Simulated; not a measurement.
Dispersion coefficients C6 (hartree bohr^6) between ground-configuration atoms and ions, from the Casimir-Polder integral (3/pi) of alpha_A(iw) alpha_B(iw). Method: non-relativistic Kohn-Sham, exchange-only LDA, spin-polarised, spherical densities, point nucleus; open shells are filled with parallel spins first (spin-orbit coupling, left out, can overturn this in heavy ions); computed with a radial shooting solver on a logarithmic mesh with Libxc functionals. Response by self-consistent Sternheimer equations with the Hartree and adiabatic exchange-only LDA kernel. For heavy and open-shell atoms this level of theory can miss by tens of per cent.

C6,Fe,Xe+,As,Cl+,Kr3+,Fe3+,Ga,Ag
Fe,601.8,,,,,,,
Xe+,280.6,170.3,,,,,,
As,424.7,223.9,318.5,,,,,
Cl+,138.9,86.45,112.1,44.05,,,,
Kr3+,91.91,60.74,75.87,31.08,22.48,,,
Fe3+,35.82,25.86,30.41,13.27,10.04,4.887,,
Ga,624.4,286.7,436.7,141.8,93.61,36.35,649.9,
Ag,549.6,264.7,391.3,131.6,88.56,35.60,570.7,506.2

Static polarisabilities (bohr^3): Fe ([Ar] 3d6 4s2) 66.69, Xe+ ([Kr] 4d10 5s2 5p5) 19.28, As ([Ar] 3d10 4s2 4p3) 36.47, Cl+ ([Ne] 3s2 3p4) 9.175, Kr3+ ([Ar] 3d10 4s2 4p3) 5.636, Fe3+ ([Ar] 3d5) 1.980, Ga ([Ar] 3d10 4s2 4p1) 76.10, Ag ([Kr] 4d10 5s1) 62.38. The combination rule 2 Ca Cb / ((alpha_b/alpha_a) Ca + (alpha_a/alpha_b) Cb) gives 243.7 for Ag-Xe+, against 264.7 from the integral.

Time and hardware: 8 timed runs behind this took 0.9 to 2.5 s of wall time each (median 1.5 s), on one thread (processor not recorded).
